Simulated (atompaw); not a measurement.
## Plane-wave convergence, PAW (atompaw) potential for Ca

```
Element                 : Ca (Z = 20)
Generator               : atompaw 4.2.0.5
Type                    : PAW
Functional              : PBEsol
Relativity              : non-relativistic
Frozen core             : [Ne]
Valence charge          : 10
Reference configuration : 3s2 3p6 3d0 4s1 4p0 (charge +1)
Partial waves           : 3s (bound): rc 1.45 bohr; 4s (bound): rc 2.40 bohr; 3p (bound): rc 2.10 bohr; 4p (bound, empty): rc 2.60 bohr; 3d (bound, empty): rc 1.60 bohr; 3d channel at -0.3 Ry: rc 1.60 bohr
Local potential         : bessel scheme, radius 1.80 bohr
Core correction         : smooth core density matched at 2.50 bohr
Augmentation charge     : gaussian compensation charge, radius 2.00 bohr; PAW radius 2.60 bohr; waves and projectors: custom rrkj gramschmidtortho
```

The pseudo-atom Hamiltonian at the reference potential is diagonalised in spherical Bessel functions j_l(qr) that vanish at 20 bohr, with q² up to the cutoff. All-electron valence levels (Ry): 3s -3.9278, 4s -0.6547, 3p -2.5622, 4p -0.4353, 3d -0.6219.

Task: How do the lowest levels (Ry) of each channel move with the cutoff, and are there ghosts?

Result:

```tsv
cutoff (Ry)	s #1	s #2	p #1	p #2	d #1	d #2	f #1	Σ f·Δε (mRy)
8	-3.8674	-0.5936	-2.1896	-0.4348	-0.3183	-0.1091	-0.0723	2417.8
10	-3.8855	-0.6154	-2.4415	-0.4352	-0.3408	-0.1168	-0.0723	848.3
12	-3.9005	-0.6362	-2.5270	-0.4352	-0.3714	-0.1264	-0.0723	284.4
15	-3.9126	-0.6493	-2.5585	-0.4353	-0.4129	-0.1378	-0.0723	58.2
18	-3.9231	-0.6543	-2.5615	-0.4353	-0.4913	-0.1550	-0.0723	14.2
21	-3.9259	-0.6544	-2.5617	-0.4353	-0.5410	-0.1636	-0.0723	6.8
25	-3.9271	-0.6544	-2.5619	-0.4353	-0.5784	-0.1692	-0.0723	3.7
30	-3.9276	-0.6547	-2.5621	-0.4353	-0.6088	-0.1733	-0.0723	1.1
35	-3.9277	-0.6547	-2.5621	-0.4353	-0.6192	-0.1746	-0.0723	0.5
40	-3.9277	-0.6547	-2.5621	-0.4353	-0.6214	-0.1749	-0.0723	0.5
45	-3.9277	-0.6547	-2.5622	-0.4353	-0.6216	-0.1749	-0.0723	0.4
400	-3.9278	-0.6548	-2.5622	-0.4353	-0.6219	-0.1749	-0.0723	0.0
```

Result: no extra level below or beside the all-electron valence levels (s, p, d, f tested); 10 mRy is reached at 21 Ry and 1 mRy at 35 Ry.

The cutoffs count occupied waves only; the empty 3d level needs 35 Ry at the loose tolerance.

Time and hardware: the atompaw run behind this needed 0.64 s on one thread (processor not recorded).
